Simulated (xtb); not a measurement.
Relaxation of C2H9ClSi2 (intended: SMILES C[SiH2][Si@@H](C)Cl; torsions set: C1-Si2-Si3-Cl5 = -120 deg, H6-C1-Si2-Si3 = 120 deg, Cl5-Si3-C4-H12 = 0 deg). Method: GFN2-xTB in xtb.

```bash
xtb start.xyz --gfn 2 --chrg 0 --uhf 0 --ohess vtight --cycles 600 --iterations 500
```

```xyz
14

C      0.754512     1.929462    -1.132221
Si    -0.576529     0.654199    -0.842169
Si     0.321182    -1.128138     0.157127
C     -0.518942    -1.399728     1.801256
Cl     0.045152    -2.813255    -1.053547
H      0.839981     2.133500    -2.219196
H      1.722746     1.545963    -0.750052
H      0.491047     2.865822    -0.598861
H     -1.623133     1.223350     0.019183
H     -1.158225     0.250878    -2.130707
H      1.758184    -0.901676     0.369580
H     -0.997831    -2.400293     1.810557
H      0.233242    -1.341711     2.614387
H     -1.291326    -0.618383     1.954501
```

Output:

```
   -------------------------------------------------
          |                Calculation Setup                |
           -------------------------------------------------

          program call               : xtb start.xyz --gfn 2 --chrg 0 --uhf 0 --ohess vtight --cycles 600 --iterations 500
          coordinate file            : start.xyz


           -------------------------------------------------
          |                 G F N 2 - x T B                 |
           -------------------------------------------------

        Reference                      10.1021/acs.jctc.8b01176
      * Hamiltonian:
        H0-scaling (s, p, d)           1.850000    2.230000    2.230000
        zeta-weighting                 0.500000
      * Dispersion:
        s8                             2.700000
        a1                             0.520000
        a2                             5.000000
        s9                             5.000000
      * Repulsion:
        kExp                           1.500000    1.000000
        rExp                           1.000000
      * Coulomb:
        alpha                          2.000000
        third order                    shell-resolved
        anisotropic                    true
        a3                             3.000000
        a5                             4.000000
        cn-shift                       1.200000
        cn-exp                         4.000000
        max-rad                        5.000000


          ...................................................
          :                      SETUP                      :
          :.................................................:
          :  # basis functions                  47          :
          :  # atomic orbitals                  44          :
          :  # shells                           22          :
          :  # electrons                        32          :
          :  max. iterations                   500          :
          :  Hamiltonian                  GFN2-xTB          :
          :  restarted?                      false          :
          :  GBSA solvation                  false          :
          :  PC potential                    false          :
          :  electronic temp.          300.0000000     K    :
          :  accuracy                    1.0000000          :
          :  -> integral cutoff          0.2500000E+02      :
          :  -> integral neglect         0.1000000E-07      :
          :  -> SCF convergence          0.1000000E-05 Eh   :
          :  -> wf. convergence          0.1000000E-03 e    :
          :  Broyden damping             0.4000000          :
          :  net charge                          0          :
          :  unpaired electrons                  0          :
          ...................................................

 iter      E             dE          RMSdq      gap      omega  full diag
   1    -16.9259942 -0.169260E+02  0.553E+00    4.54       0.0  T
   2    -17.0433384 -0.117344E+00  0.254E+00    4.04       1.0  T
   3    -17.0484454 -0.510700E-02  0.188E+00    4.21       1.0  T
   4    -17.0497610 -0.131560E-02  0.833E-01    4.14       1.0  T
   5    -17.0514457 -0.168467E-02  0.338E-01    4.18       1.0  T
   6    -17.0515921 -0.146387E-03  0.235E-01    4.18       1.0  T
   7    -17.0516632 -0.711631E-04  0.565E-02    4.17       1.0  T
   8    -17.0516660 -0.278651E-05  0.210E-02    4.16       1.3  T
   9    -17.0516665 -0.529759E-06  0.160E-02    4.16       1.7  T
  10    -17.0516672 -0.687581E-06  0.932E-03    4.16       2.9  T
  11    -17.0516676 -0.355828E-06  0.618E-03    4.16       4.3  T
  12    -17.0516677 -0.139817E-06  0.330E-03    4.16       8.1  T
  13    -17.0516677 -0.221365E-07  0.143E-03    4.16      18.7  T
  14    -17.0516678 -0.668588E-08  0.614E-04    4.16      43.5  T
  15    -17.0516678 -0.437694E-09  0.184E-04    4.16     145.6  T

   *** convergence criteria satisfied after 15 iterations ***

         #    Occupation            Energy/Eh            Energy/eV
      -------------------------------------------------------------
         1        2.0000           -1.0442020             -28.4142
       ...           ...                  ...                  ...
        10        2.0000           -0.4452456             -12.1158
        11        2.0000           -0.4356784             -11.8554
        12        2.0000           -0.4299602             -11.6998
        13        2.0000           -0.4249543             -11.5636
        14        2.0000           -0.4152622             -11.2999
        15        2.0000           -0.4127119             -11.2305
        16        2.0000           -0.3674770              -9.9996 (HOMO)
        17                         -0.2144423              -5.8353 (LUMO)
        18                         -0.2036681              -5.5421
        19                         -0.1813497              -4.9348
        20                         -0.1527915              -4.1577
[...]

      molecular mass/u    :      124.7168736
   center of mass at/Å    :       -0.5697131      -0.7138082      -0.3956745
  moments of inertia/u·Å² :        0.1416526E+03   0.4040463E+03   0.4868775E+03
rotational constants/cm⁻¹ :        0.1190069E+00   0.4172203E-01   0.3462397E-01

 * 13 selected distances

     #   Z          #   Z                                           value/Å
     1   6 C        2  14 Si                                      1.9003011
     2  14 Si       3  14 Si                                      2.3231681 (max)
     3  14 Si       4   6 C                                       1.9048600
     3  14 Si       5  17 Cl                                      2.0426197
     1   6 C        6   1 H                                       1.0856130 (min)
     1   6 C        7   1 H                                       1.0863062
     1   6 C        8   1 H                                       1.0862785
     2  14 Si       9   1 H                                       1.4731134
     2  14 Si      10   1 H                                       1.4700377
     3  14 Si      11   1 H                                       1.4713234
     4   6 C       12   1 H                                       1.0870932
     4   6 C       13   1 H                                       1.0859390
     4   6 C       14   1 H                                       1.0872125

 * 5 distinct bonds (by element types)

   Z      Z             #   av. dist./Å        max./Å        min./Å
   1 H    6 C           6     1.0864071     1.0872125     1.0856130
   1 H   14 Si          3     1.4714915     1.4731134     1.4700377
   6 C   14 Si          2     1.9025805     1.9048600     1.9003011
  14 Si  14 Si          1     2.3231681     2.3231681     2.3231681
  14 Si  17 Cl          1     2.0426197     2.0426197     2.0426197

           -------------------------------------------------
          |               Frequency Printout                |
           -------------------------------------------------
 projected vibrational frequencies (cm⁻¹)
eigval :       -0.00    -0.00    -0.00    -0.00     0.00     0.00
eigval :       10.00    91.32   120.11   125.72   140.67   147.20
eigval :      192.33   394.54   399.29   494.33   554.90   601.34
eigval :      634.52   668.21   735.29   747.50   798.33   812.44
eigval :      821.51   825.42   839.76  1372.32  1373.44  1483.01
Molecule has no symmetry elements
It seems to be the C1 point group
eigval :     1483.71  1488.51  1491.88  2156.57  2174.25  2201.52
eigval :     3027.16  3030.41  3034.68  3036.73  3042.90  3044.99
 reduced masses (amu)
   1: 26.61   2: 25.33   3: 23.44   4: 20.44   5: 21.17   6: 16.91   7: 13.85   8: 19.37
   9:  4.57  10:  6.76  11: 14.03  12: 13.63  13: 20.71  14: 19.57  15: 12.53  16: 27.62
  17:  1.30  18:  2.53  19:  1.96  20:  2.21  21: 16.32  22: 15.44  23:  2.95  24:  3.81
  25:  3.86  26:  3.90  27:  4.94  28:  3.04  29:  3.00  30:  1.59  31:  1.60  32:  1.60
  33:  1.60  34:  1.85  35:  1.98  36:  1.76  37:  1.96  38:  1.61  39:  1.95  40:  1.66
  41:  1.64  42:  1.58
 IR intensities (km·mol⁻¹)
   1:  0.32   2:  0.46   3:  0.26   4:  0.06   5:  0.08   6:  0.20   7:  0.07   8:  2.11
   9:  0.84  10:  1.92  11:  0.81  12:  3.14  13:  4.36  14: 15.82  15: 34.05  16: 49.89
  17:  1.91  18:384.23  19:145.40  20: 48.32  21: 66.87  22: 67.82  23:174.59  24:241.07
  25: 72.72  26:161.08  27: 27.02  28:  8.28  29: 11.88  30:  1.00  31:  0.31  32:  0.04
  33:  1.14  34: 99.29  35:482.91  36:229.35  37: 23.09  38: 21.03  39: 31.70  40: 22.78
  41: 17.62  42: 14.07
 Raman intensities (Ä⁴*amu⁻¹)
   1:  0.00   2:  0.00   3:  0.00   4:  0.00   5:  0.00   6:  0.00   7:  0.00   8:  0.00
   9:  0.00  10:  0.00  11:  0.00  12:  0.00  13:  0.00  14:  0.00  15:  0.00  16:  0.00
  17:  0.00  18:  0.00  19:  0.00  20:  0.00  21:  0.00  22:  0.00  23:  0.00  24:  0.00
  25:  0.00  26:  0.00  27:  0.00  28:  0.00  29:  0.00  30:  0.00  31:  0.00  32:  0.00
  33:  0.00  34:  0.00  35:  0.00  36:  0.00  37:  0.00  38:  0.00  39:  0.00  40:  0.00
  41:  0.00  42:  0.00
 output can be read by thermo (or use thermo option).
 writing <g98.out> molden fake output.
 recommended (thermochemical) frequency scaling factor: 1.0
           -------------------------------------------------
          |             Thermodynamic Functions             |
           -------------------------------------------------

c1  symmetry found (for desy threshold:  0.10E+00) used in thermo

          ...................................................
          :                      SETUP                      :
          :.................................................:
          :  # frequencies                          36      :
          :  # imaginary freq.                       0      :
          :  linear?                             false      :
          :  only rotor calc.                    false      :
          :  symmetry                               c1      :
          :  rotational number                       1      :
          :  scaling factor                  1.0000000      :
          :  rotor cutoff                   50.0000000 cm⁻¹ :
          :  imag. cutoff                  -20.0000000 cm⁻¹ :
          :.................................................:

    mode    ω/cm⁻¹     T·S(HO)/kcal·mol⁻¹    T·S(FR)/kcal·mol⁻¹   T·S(vib)
   ------------------------------------------------------------------------
       1     10.00    -2.38837 (  0.16%)    -1.53183 ( 99.84%)    -1.53320
       2     91.32    -1.08275 ( 91.75%)    -0.87795 (  8.25%)    -1.06586
       3    120.11    -0.92385 ( 97.08%)    -0.79681 (  2.92%)    -0.92015
       4    125.72    -0.89756 ( 97.56%)    -0.78328 (  2.44%)    -0.89477
       5    140.67    -0.83325 ( 98.43%)    -0.75002 (  1.57%)    -0.83195
       6    147.20    -0.80741 ( 98.69%)    -0.73657 (  1.31%)    -0.80648
       7    192.33    -0.65750 ( 99.55%)    -0.65739 (  0.45%)    -0.65750
   ------------------------------------------------------------------------

   temp. (K)  partition function   enthalpy   heat capacity  entropy
                                   cal/mol     cal/K/mol   cal/K/mol   J/K/mol
 298.15  VIB  0.433E+04             4393.761     25.711     28.423
         ROT  0.403E+06              888.752      2.981     28.631
         INT  0.175E+10             5282.514     28.692     57.055
         TR   0.135E+28             1481.254      4.968     40.358
         TOT                        6763.7676    33.6602    97.4126   407.5745

       T/K    H(0)-H(T)+PV         H(T)/Eh          T*S/Eh         G(T)/Eh
   ------------------------------------------------------------------------
    298.15    0.107787E-01    0.110100E+00    0.462839E-01    0.638157E-01
   ------------------------------------------------------------------------

         :::::::::::::::::::::::::::::::::::::::::::::::::::::
         ::                  THERMODYNAMIC                  ::
         :::::::::::::::::::::::::::::::::::::::::::::::::::::
         :: total free energy         -16.841047563740 Eh   ::
         ::.................................................::
         :: total energy              -16.904863247367 Eh   ::
         :: zero point energy           0.099320823294 Eh   ::
         :: G(RRHO) w/o ZPVE           -0.035505139667 Eh   ::
         :: G(RRHO) contrib.            0.063815683627 Eh   ::
         :::::::::::::::::::::::::::::::::::::::::::::::::::::

optimized geometry written to: xtbopt.xyz


           -------------------------------------------------
          | TOTAL ENERGY              -16.904863247367 Eh   |
          | TOTAL ENTHALPY            -16.794763674232 Eh   |
          | TOTAL FREE ENERGY         -16.841047563740 Eh   |
          | GRADIENT NORM               0.000093388224 Eh/α |
          | HOMO-LUMO GAP               4.430301195574 eV   |
           -------------------------------------------------
```

The run did not converge; its last values are not results. Cause: the optimiser ran out of steps.
